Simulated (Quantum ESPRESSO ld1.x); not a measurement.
The numbers below are computed, except where a source is named.
The mendelevium ion Md84+, configuration [Ne] 3s2 3p5 (the NIST ground configuration). Level of theory: Dirac Kohn-Sham, relativistic LDA (MacDonald-Vosko exchange, VWN5 correlation), spin-unpolarised, spherical densities, point nucleus; open shells fill j = l - 1/2 first (ld1.x of Quantum ESPRESSO 7.5).

Normalised radial functions P(r) = r R(r) (large component), r in bohr:

```
   r/bohr * 2p3/2, o 3s1/2, + 3p1/2 (the largest magnitude, 4.29, reaches the edge; | marks zero, & curves that meet)
 0.001054                             *+   o
 0.001308                             *+    o
 0.001611                             * +   o
 0.001999                             |*+    o
 0.002481                             |* +   o
 0.003079                             |* +    o
 0.003821                             | * +   o
 0.004705                             |  * +  o
 0.005839                             |   * + o
 0.007247                             |    * &
 0.008995                             |    o *+
  0.01116                             | o       &
  0.01374                            o|          + *
  0.01706                         o   |           +    *
  0.02117                     o       |            +      *
  0.02628                  o          |           +           *
  0.03235                 o           |         +               *
  0.04015                  o          |    +                     *
  0.04983                       o    +|                        *
  0.06185                    +        | o                   *
  0.07676             +               |          o    *
   0.0945         +                   |         *       o
   0.1173         +                   |    *              o
   0.1456             +               | *              o
   0.1807                   +         |*         o
   0.2242                        +    *    o
   0.2761                           + * o
   0.3426                             &
   0.4252                             &
```

2p3/2: eigenvalue -28939 eV, 0 radial nodes, <r> = 0.0499 bohr, 90 % of the charge inside 0.0810 bohr. 3s1/2: eigenvalue -14208.1 eV, 2 radial nodes at r = 0.0131, 0.0582 bohr, <r> = 0.121 bohr, 90 % of the charge inside 0.178 bohr. 3p1/2: eigenvalue -13894.3 eV, 1 radial node at r = 0.0480 bohr, <r> = 0.112 bohr, 90 % of the charge inside 0.170 bohr.

Cost: the run behind this took 0.62 s of wall time on one thread of Intel Xeon at 2.6 GHz. The host was shared, so the time is rough.
